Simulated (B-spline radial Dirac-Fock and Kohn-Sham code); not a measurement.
**Energy-loss ionisation edge N5 (4d5/2) of Rf**

System: the Rf atom, configuration [Rn] 5f14 6d2 7s2 (predicted ground configuration). The computed values come from a radial B-spline solver: the first Born approximation with generalised oscillator strengths from a Dirac-Hartree-Slater potential (longitudinal and transverse terms; continuum final states only, so no white lines or fine structure). The edge is taken at 1149.2 eV (orbital energy of the model).

Input of the calculation (task.json; shells as n, l, electrons):

```json
{"items": [{
  "Z": 104,
  "q": 0,
  "cfg": [[1, 0, 2], [2, 0, 2], [2, 1, 6], [3, 0, 2], [3, 1, 6], [3, 2, 10], [4, 0, 2], [4, 1, 6], [4, 2, 10], [4, 3, 14], [5, 0, 2], [5, 1, 6], [5, 2, 10], [5, 3, 14], [6, 0, 2], [6, 1, 6], [6, 2, 2], [7, 0, 2]],
  "A": 267,
  "rrms": 5.9532,
  "do": "eels",
  "beams": [[60, 10], [60, 100], [80, 20], [80, 100], [100, 10], [120, 5], [120, 10], [120, 20], [120, 50], [120, 100], [200, 5], [200, 20], [300, 50], [300, 100]]
}]}
```

Launch: `python xray2_run.py task.json out`

Edge shape dσ/dE in barn per eV:

| E − edge (eV) | 60 kV, 10 mrad | 60 kV, 100 mrad | 120 kV, 10 mrad |
| --- | --- | --- | --- |
| 1 | 0.377 | 3.83 | 0.500 |
| 3 | 0.437 | 3.97 | 0.581 |
| 6 | 0.592 | 4.53 | 0.790 |
| 10 | 0.892 | 5.73 | 1.19 |
| 15 | 1.26 | 7.28 | 1.70 |
| 20 | 1.50 | 8.29 | 2.02 |
| 30 | 1.71 | 9.19 | 2.32 |
| 40 | 1.81 | 9.66 | 2.46 |
| 50 | 1.86 | 10.0 | 2.53 |
| 65 | 1.86 | 10.5 | 2.55 |
| 80 | 1.83 | 11.1 | 2.51 |
| 100 | 1.79 | 12.3 | 2.47 |
| 125 | 1.74 | 13.7 | 2.42 |
| 150 | 1.65 | 14.2 | 2.32 |
| 200 | 1.47 | 13.5 | 2.09 |
| 250 | 1.29 | 12.5 | 1.87 |
| 300 | 1.14 | 11.4 | 1.68 |

For the first setting the maximum lies 50 eV above the edge, a delayed edge: the centrifugal barrier keeps slow electrons of high angular momentum away from the core. The intensity 300 eV above the edge is 61 % of the maximum.
